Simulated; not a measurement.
Reaction (ligand exchange at a Zn–F bond): `[F][Zn][Br]` + CH₃SH → `C[S][Zn][Br]` + H–F

Isolated molecules relaxed with PBE0-D4/def2-TZVP; ΔE leaves out vibrations. CBS: MP2 limit from def2 TZ/QZ plus the TZ coupled-cluster correction, frozen cores. This one scheme is used for every species. DFT in def2-TZVPP. B3LYP here is the variant with VWN-RPA as its local correlation; programs differ in this. For Br outer-core shells are correlated without core-valence functions, which leaves a few kJ/mol of doubt a bond. Scalar relativity is left out up to krypton. Each species was taken in one conformer, which may not be the lowest.

Question: Is it downhill or uphill in electronic energy at CCSD(T)/CBS, and by how much? (An estimate is asked.)

Answer: Computed: Downhill: ΔE = -20.6 kJ/mol.

Question: What do these levels give: B97M-V, r2SCAN0-D4, PBE, B3LYP, SCS-MP2/def2-QZVPP, CCSD/CBS(def2)? (Estimate.)

Answer: the program gave: B97M-V -11.4, r2SCAN0-D4 -23.5, PBE -19.9, B3LYP -11.2, SCS-MP2/def2-QZVPP -14.9, CCSD/CBS(def2) -17.2 kJ/mol.

Largest T1 diagnostic among the species: 0.014.

From r2SCAN to r2SCAN0 (25 % exact exchange), in def2-TZVPP and without D4, ΔE moves by −4.0 kJ/mol. The D4 term adds −6.7 kJ/mol with B3LYP and −3.8 kJ/mol with PBE0; it sums over pairs of atoms, weighted by their polarisabilities, and B3LYP, whose exchange is more repulsive, gets the larger term.

Wall times of runs on species here (2 to 7 atoms): CCSD(T)/def2-TZVPP single point (2 runs), 0.25 to 1.4 s each; PBE0-D4/def2-TZVP vibrational analysis (4 runs), 1.2 to 73 s each. They ran on 2 to 4 threads of various Arm Neoverse and Intel Xeon processors (where recorded). Some hosts were shared, so the times are rough. The program was a development build.
